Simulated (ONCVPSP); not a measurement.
## Pseudopotential generation for K: ONCV, PBE, scalar-relativistic.

K (Z = 19), optimised norm-conserving Vanderbilt (ONCV), made with ONCVPSP 4.0.1 (PBE, scalar-relativistic). Core [Ne], reference 3s2 3p6 (charge +1). Waves: 3s: rc 1.90 bohr, ncon 4, nbas 7, qcut 4.9 1/bohr, 2 projectors, debl 1.5 Ha; 3p: rc 1.30 bohr, ncon 4, nbas 8, qcut 7.5 1/bohr, 1 projector; d scattering state at 0.03 Ha: rc 1.75 bohr, ncon 5, nbas 8, qcut 5.2 1/bohr, 2 projectors, debl 3.6 Ha. Local part: polynomial inside 0.95 bohr (lpopt 1, dvloc0 -1 Ha). Core correction: none.

In the s channel the program set the typed energies aside and used -1.523, 0.250 Ha. In the d channel the program set the typed energies aside and used 0.050, 3.650 Ha.

Task: Estimate the cutoffs (Ha) at which the residual kinetic energy of the hardest occupied pseudo-wave falls to 1 and 0.1 mHa per electron.

Result: 17 Ha and 27 Ha. The cutoffs count occupied waves only; projector 2 of the d channel, the hardest unoccupied one, needs 76 Ha at the loose tolerance.

Task: What does a ghost test show?

Result: No bound ghost flagged; no localised positive-energy state flagged.

Task: Which valence shell sets the plane-wave cutoff?

Result: 3p: 17 Ha for 1 mHa per electron, against 9 Ha for 3s.

Task: Tests: 3s2 3p6 4s1; 3s2 3p6 4s0.5; 3s2 3p6 4p1; 3s2 3p5 4s1. Which has the largest error in its energy relative to the reference configuration, and how large is it?

Result: 3s2 3p5 4s1, with +17 meV (all-electron minus pseudo) on +20.62 eV.

Timing: the ONCVPSP run behind this took 6.4 s on one thread (processor not recorded).
